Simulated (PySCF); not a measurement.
Sn(H)(F)(Et)2, C4H11FSn, SMILES C[CH2][SnH]([F])[CH2]C (GFN2-xTB optimised geometry):

```
17

Sn     0.075    -0.402     0.000
F      2.068    -0.402     0.000
C     -0.373    -1.727    -1.735
C     -1.089    -3.002    -1.348
C     -0.342     1.785     0.000
C      0.288     2.499     1.175
H     -0.173    -1.174     1.539
H     -0.961    -1.147    -2.445
H      0.594    -1.944    -2.184
H     -2.068    -2.796    -0.924
H     -0.512    -3.567    -0.620
H     -1.225    -3.626    -2.232
H      0.060     2.156    -0.942
H     -1.422     1.920    -0.008
H     -0.108     2.131     2.118
H      1.366     2.358     1.179
H      0.081     3.567     1.110
```

Level of theory: PBE0/def2-SVP, def2 effective core potentials past Kr in PySCF 2.14.0.

Problem. What are the frontier orbital energies and the dipole moment?

Solution. HOMO-2 -9.42 eV, HOMO-1 -8.04 eV, HOMO -7.50 eV, LUMO -0.31 eV, LUMO+1 0.52 eV; dipole moment 3.56 D.

On the same geometry PBE/def2-SVP, def2 effective core potentials past Kr run with PySCF 2.14.0 gives HOMO-2 -7.46 eV, HOMO-1 -6.59 eV, HOMO -6.24 eV, LUMO -1.10 eV, LUMO+1 -0.43 eV; dipole moment 3.31 D.
